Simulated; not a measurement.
Results of a calculation; reference values are marked as such.
All-electron atom: the tin ion Sn2+ in [Kr] 4d10 5s2.

Level of theory: non-relativistic Kohn-Sham, exchange-only PBE, spin-polarised, spherical densities, point nucleus; relativity is left out, which matters for an element this heavy (a radial shooting solver on a logarithmic mesh with Libxc functionals).

Energy parts (eV):
total: -163853.052
kinetic: 163853.052
electron-nucleus: -388898.319
Hartree: 65479.774
exchange: -4287.559

Orbitals (lengths in bohr, moments of r in powers of bohr):
\begin{tabular}{lrrr}
orbital & occ. & eigenvalue (eV) & <r> \\ \hline
1s & 2 & -27988.69 & 0.03042 \\
2s & 2 & -4143.104 & 0.1314 \\
2p & 6 & -3876.874 & 0.1121 \\
3s & 2 & -809.5605 & 0.3527 \\
3p & 6 & -699.8003 & 0.3436 \\
3d & 10 & -496.2329 & 0.3147 \\
4s & 2 & -139.9511 & 0.8489 \\
4p & 6 & -103.4661 & 0.8988 \\
4d & 10 & -43.1772 & 1.084 \\
5s & 2 & -24.2171 & 2.320 \\
\end{tabular}

The highest occupied level is 5s at -24.217 eV. Summed over all electrons, <r^2> = 35.64 bohr^2, which gives a Langevin (diamagnetic) susceptibility term of -28.2 x 10^-6 cm^3/mol. Virial ratio -V/T = 2.00000. The electron density at the nucleus is 8.799e+04 e/bohr^3.

The run behind this took 0.15 s on one thread (processor not recorded).
